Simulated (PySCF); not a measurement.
Finite-field polarisability of Br²⁺ (bromine, charge +2)

[Ar] 3d10 4s2 4p3, high-spin 4S determinant. Calculation: PySCF 2.14, in dyall-av2z (16s12p8d, 92 functions); the non-relativistic Hamiltonian (point nucleus). Frozen: [Ar] 3d10. Energy changes in a uniform field (μhartree):

| axis | F (au) | HF | MP2 | CCSD | CCSD(T) |
| --- | --- | --- | --- | --- | --- |
| x | 0.0048 | -101.987 | -98.181 | -97.500 | -97.595 |
| x | 0.0096 | -407.970 | -392.753 | -390.037 | -390.416 |

(1) Derive α along x at CCSD(T) from the two fields.

(2) And the mean polarisability at each level?

A double-zeta set is small for polarisabilities.

Results:

(1) With ΔE = −αF²/2 − γF⁴/24, α = −(16 ΔE(F) − ΔE(2F))/(6F²) = 8.472 bohr³.

(2) HF 8.853, MP2 8.522, CCSD 8.463, CCSD(T) 8.472 bohr³.
